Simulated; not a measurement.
Reactions of CH$_{3}$Cl$_{2}$In (`[CH3][In]([Cl])[Cl]`).

Program: an electronic-structure code. Geometries: PBE0-D4/def2-TZVP. ΔE: electronic, gas phase. CBS: MP2 limit from def2 TZ/QZ plus the TZ coupled-cluster correction, frozen cores. This one scheme is used for every species, atoms too. DFT in def2-TZVPP. B3LYP here is the variant with VWN-RPA as its local correlation; programs differ in this. Open shells (•) are unrestricted, without spin–orbit coupling. Spin–orbit coupling would lower the free atoms: a little for Cl. Elements past krypton have def2 core potentials. Bonds to In are less sure, by a few kJ/mol each and by 10 to 20 or more in all where they break to atoms, as the def2 sets lack core-valence functions. Each species was taken in one conformer, which may not be the lowest.

| reaction | HF/CBS(def2) (kJ/mol) | B3LYP-D4 (kJ/mol) | r2SCAN-D4 (kJ/mol) | ωB97M-V (kJ/mol) |
| --- | --- | --- | --- | --- |
| `[CH3][In]([Cl])[Cl]` + CH₃NH₂ → `C[NH][In]([CH3])[Cl]` + HCl | 134 | 111 | 113 | 112 |
| `[CH3][In]([Cl])[Cl]` + H–F → `[F][In]([Cl])[Cl]` + CH₄ | -72 | -55 | -57 | -52 |
| `[CH3][In]([Cl])[Cl]` → Cl• + `[CH3][In][Cl]`• | 291 | 365 | 384 | 397 |
| `[CH3][In]([Cl])[Cl]` + `CCO` → `CC[O][In]([CH3])[Cl]` + HCl | 112 | 85 | 87 | 89 |
| `[CH3][In]([Cl])[Cl]` + NH₃ → `[CH3][In]([NH2])[Cl]` + HCl | 127 | 111 | 112 | 110 |
| `[CH3][In]([Cl])[Cl]` + CH₃OH → `C[O][In]([CH3])[Cl]` + HCl | 112 | 89 | 90 | 92 |

Task: Give the CCSD(T)/CBS values in the same order. (Estimate.)

Result: The calculation gave: 104, -46, 400, 80, 105, 85 kJ/mol.

Largest T1 diagnostic: 0.016, for `[CH3][In][Cl]`•.

Wall-clock times of runs on species here (2 to 14 atoms): PBE0-D4/def2-TZVPP single point (14 runs), 0.15 to 7.5 s each on 2 to 4 threads, plus one NVIDIA H100 GPU for 2 of the runs; PBE0-D4/def2-TZVP vibrational analysis (11 runs), 1.2 s to 2 min each on 2 to 4 threads. They ran on various AMD EPYC and Arm Neoverse processors (where recorded). Some hosts and some GPUs were shared, so the times are rough. The program was a development build.
